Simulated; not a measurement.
Results of a calculation; reference values are marked as such.
Fm IV, 97 electrons, occupied as [Rn] 5f11. Level of theory: Dirac Kohn-Sham, AM05, spin-unpolarised, spherical densities, finite nucleus; open shells fill j = l - 1/2 first; Fermi nuclear charge, rms radius 5.89 fm (estimated from 0.836 A^(1/3) + 0.57 fm) (a radial shooting solver on a logarithmic mesh with Libxc functionals).

Normalised radial functions P(r) = r R(r) (large component), r in bohr:

r,6p1/2
0.001282,0.0227
0.001752,0.0299
0.002393,0.0396
0.003269,0.0529
0.004431,0.0703
0.006053,0.0939
0.008269,0.1236
0.0113,0.1571
0.01543,0.1874
0.02108,0.1988
0.02881,0.1666
0.03935,0.0663
0.05376,-0.0974
0.07345,-0.2481
0.1003,-0.2384
0.1371,0.0195
0.1858,0.3289
0.2538,0.2930
0.3467,-0.2006
0.4737,-0.5495
0.6471,-0.1517
0.8841,0.6418
1.208,1.0184
1.65,0.7906
2.254,0.3645
3.08,0.0962
4.207,0.0127
5.748,0.0007
7.852,0.0000

6p1/2: eigenvalue -65.196 eV, 4 radial nodes at r = 0.0451, 0.135, 0.311, 0.688 bohr, <r> = 1.37 bohr, 90 % of the charge inside 1.97 bohr.

The run behind this needed 0.21 s on one thread (processor not recorded).
